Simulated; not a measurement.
Values are calculated unless marked as measured or tabulated.
Q: Coherent X-ray form factor from a spherical all-electron density. Level of theory: scalar-relativistic Kohn-Sham, PBE, spin-polarised, spherical densities, point nucleus (a radial shooting solver on a logarithmic mesh with Libxc functionals).

sin(theta)/lambda (1/angstrom)  f0 (electrons)
0.05                                   105.724
0.1                                    102.304
0.15                                    97.634
0.2                                     92.534
0.25                                    87.476
0.3                                     82.652
0.4                                     73.881
0.5                                     66.299
0.6                                     59.857
0.8                                     49.860
1                                       42.674
1.25                                    36.154
1.5                                     31.161
2                                       23.317

The species is in the configuration that NIST lists as its ground one. Which atom or ion scatters so?

A: The hassium ion Hs+, [Rn] 5f14 6d5 7s2. Extrapolating in s^2 from the first two rows gives f0(0) = 106.9, near the electron count 107; among species with that count, the fall with angle is slower the higher Z, and the table is that of Z = 108; from so few rows the species is fixed only to a neighbour or two.

The run behind this took 0.38 s on one thread (processor not recorded).
